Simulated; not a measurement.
Program: an electronic-structure code. Geometries: PBE0-D4/def2-TZVP. ΔE: electronic, gas phase. CCSD(T)/CBS is the MP2 limit (def2-TZVPP, def2-QZVPP) plus CCSD(T) − MP2 in def2-TZVPP, frozen cores. This one scheme is used for every species. Elements past krypton have def2 core potentials. For In outer-core shells are correlated without core-valence functions, which leaves a few kJ/mol of doubt a bond. Each species was taken in one conformer, which may not be the lowest.

Reaction (cleavage of the Si–Si bond): `CO[SiH](N)[SiH3]` + `[NH2][InH][OH]` → `[OH][InH][NH][SiH3]` + `CO[SiH2]N`

```tsv
species	CCSD(T)/CBS(def2) energy (Eh)
`CO[SiH](N)[SiH3]`	-751.55866
`[NH2][InH][OH]`	-322.11394
`[OH][InH][NH][SiH3]`	-612.41722
`CO[SiH2]N`	-461.28168
```

Question: Work out ΔE.

Answer: ΔE = (-612.41722) + (-461.28168) − (-751.55866) − (-322.11394) = -0.02630 Eh = -16.5 kcal/mol.

Largest T1 diagnostic among the species: 0.016.

From PBE to PBE0 (25 % exact exchange), in def2-TZVPP and without D4, ΔE moves by −2.0 kcal/mol. In def2-TZVPP, CCSD(T) changes the Hartree–Fock value by +4.8 kcal/mol (the triples alone add +0.6 kcal/mol) and MP2 changes it by +2.9 kcal/mol. The D4 term adds +0.8 kcal/mol with B3LYP and +0.5 kcal/mol with PBE0; it sums over pairs of atoms, weighted by their polarisabilities, and B3LYP, whose exchange is more repulsive, gets the larger term.

B3LYP here is the variant with VWN-RPA as its local correlation; programs differ in this.

Wall-clock times of runs on species here (7 to 14 atoms): PBE0-D4/def2-TZVPP single point (4 runs), 1.7 to 3.4 s each on 2 to 4 threads, plus one NVIDIA H100 GPU for one of the runs; PBE0-D4/def2-TZVP vibrational analysis (2 runs), 55 s to 2.3 min each on 2 to 4 threads. They ran on AMD EPYC 7R13 or Intel Xeon Platinum 8175M. The hosts and some GPUs were shared, so the times are rough. The program was a development build.
